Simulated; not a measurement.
Input file for CH6AlClSi, SMILES `[SiH3][CH2][AlH][Cl]`:

```yaml
crystal:
  periodic: [false, false, false]
  atoms:
    - {symbol: Si, position_ang: [-0.850819, 1.172208, 0.163221]}
    - {symbol: C, position_ang: [-0.052129, -0.438134, 0.676844]}
    - {symbol: Al, position_ang: [1.246232, -1.112348, -0.589131]}
    - {symbol: Cl, position_ang: [0.540439, -2.212019, -2.234703]}
    - {symbol: H, position_ang: [-1.619534, 0.984985, -1.096479]}
    - {symbol: H, position_ang: [-1.772001, 1.700357, 1.205662]}
    - {symbol: H, position_ang: [0.195663, 2.202926, -0.090157]}
    - {symbol: H, position_ang: [0.439284, -0.285583, 1.644543]}
    - {symbol: H, position_ang: [-0.846666, -1.180900, 0.809387]}
    - {symbol: H, position_ang: [2.802629, -0.882692, -0.486284]}
basis:
  gaussian: {orbitals: def2-SVP}
correlation: {method: ccsd_t}
```

```sh
$ dft run in.yaml --threads 2 --pin off --events-out ev --progress --plain --max-ram 4352MiB
```

Output of the program, abridged:

```
Functional definition: HF
939 factors; integrals over basis functions are off by at most 1.1e-3 eV
mean field evaluation 1: about -28065.0777 eV, gradient 2.5e1 eV
mean field evaluation 2: about -28065.0820 eV, gradient 2.5e1 eV
mean field evaluation 4: about -28067.1496 eV, gradient 2.5e0 eV
mean field evaluation 8: about -28067.1762 eV, gradient 7.6e-5 eV
mean field -28067.17624968 eV, -1031.4497025604 hartree, gradient 1.5e-6 eV, S^2 0.000000; 0 other end points of the search recorded, 0 dependent functions left out
16 core orbitals not correlated: weight in the atoms' cores, before any rotation towards them, 1.000 or more for the frozen orbitals, at most 0.000 for the correlated occupied ones
reference -28067.17624968 eV, -1031.4497025604 hartree; 12, 12 occupied and 70, 70 virtual orbitals, 939 factors
second order -11.98412069 eV of doubles, -0.00000000 eV of singles
cycle   1  -13.11052039 eV  change    -1.1e0 eV  update   8.0e-2
cycle   2  -13.51020614 eV  change   -4.0e-1 eV  update   2.5e-2
cycle   3  -13.55078310 eV  change   -4.1e-2 eV  update   8.4e-3
cycle   4  -13.54805797 eV  change    2.7e-3 eV  update   2.6e-3
cycle   5  -13.54718767 eV  change    8.7e-4 eV  update   8.0e-4
cycle   6  -13.54704110 eV  change    1.5e-4 eV  update   2.4e-4
cycle   7  -13.54703495 eV  change    6.2e-6 eV  update   7.6e-5
cycle   8  -13.54704916 eV  change   -1.4e-5 eV  update   2.8e-5
perturbative correction -0.33464557 eV, -0.0122979980 hartree
Total energy: -28081.05794441 eV, -1031.9598454325 hartree
```

Run time 6 s (2 threads of an Intel Xeon Platinum 8259CL on a shared host); peak host memory 0.34 GiB.

The correlation energy is -13.882 eV, 2.4 % of it from (T); the T1 diagnostic reads 0.0101.
